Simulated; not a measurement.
cis-Pt(CN)2(PF3)2 (P₂PtC₂N₂F₆), 13 atoms. Hardware: 6 threads of Intel Xeon on a shared host.

In the def2 sets Pt takes a core potential; there is no spin–orbit coupling. Correlated methods freeze 20 core orbitals; core or outer-core shells of Pt are correlated, in sets that lack core-valence functions.

Task: How many basis functions does each of these runs have, and roughly what does it cost? LDA (SPW92)/def2-TZVP, charge 0 triplet, energy, from earlier orbitals; PBE-QIDH/def2-TZVP, charge 0 triplet, energy, from earlier orbitals; PBE0-D4/def2-SVP, charge 0 singlet, energy, from earlier orbitals; MP2/def2-SVP, charge 0 singlet, energy, from earlier orbitals; PBE0-D4/def2-TZVP, charge 0 triplet, energy, from earlier orbitals; r2SCAN-D4/def2-TZVP, charge 0 singlet, energy and forces, from earlier orbitals; PBE0-D4/def2-TZVP, charge 1 doublet at the geometry of the charge 0 singlet, energy; PBE0-D4/def2-TZVP, charge 0 singlet, energy, from earlier orbitals; MP2/def2-SVP, charge 0 triplet, energy, from earlier orbitals; PBE-D4/def2-TZVP, charge 1 doublet at the geometry of the charge 0 singlet, energy, from earlier orbitals; PBE-QIDH/def2-TZVP, charge 0 singlet, energy, from earlier orbitals; PBE-D4/def2-TZVP, charge 0 triplet, energy, from earlier orbitals.

Result: Other jobs shared the machine, so times can vary by a factor of up to 3. A dash marks memory too small to be measured apart from the calling script's.

```tsv
run	functions	fitting or Cholesky vectors	wall time	peak host memory (GiB)
PBE0-D4/def2-SVP, charge 0 singlet, energy, from earlier orbitals	208	1976	7.5 s	–
MP2/def2-SVP, charge 0 singlet, energy, from earlier orbitals	208	1976	9 s	–
LDA (SPW92)/def2-TZVP, charge 0 triplet, energy, from earlier orbitals	424	2542	11 s	1.1
PBE-D4/def2-TZVP, charge 0 triplet, energy, from earlier orbitals	424	2542	17 s	1.2
r2SCAN-D4/def2-TZVP, charge 0 singlet, energy and forces, from earlier orbitals	424	2542	21 s	1.1
MP2/def2-SVP, charge 0 triplet, energy, from earlier orbitals	208	1974	24 s	1.1
PBE0-D4/def2-TZVP, charge 0 singlet, energy, from earlier orbitals	424	2584	32 s	2.3
PBE-QIDH/def2-TZVP, charge 0 singlet, energy, from earlier orbitals	424	2842	46 s	2.2
PBE0-D4/def2-TZVP, charge 0 triplet, energy, from earlier orbitals	424	2842	53 s	2.7
PBE-D4/def2-TZVP, charge 1 doublet at the geometry of the charge 0 singlet, energy, from earlier orbitals	424	2542	63 s	2.6
PBE-QIDH/def2-TZVP, charge 0 triplet, energy, from earlier orbitals	424	2842	1.7 min	2.8
PBE0-D4/def2-TZVP, charge 1 doublet at the geometry of the charge 0 singlet, energy	424	2842	2.4 min	3.1
```
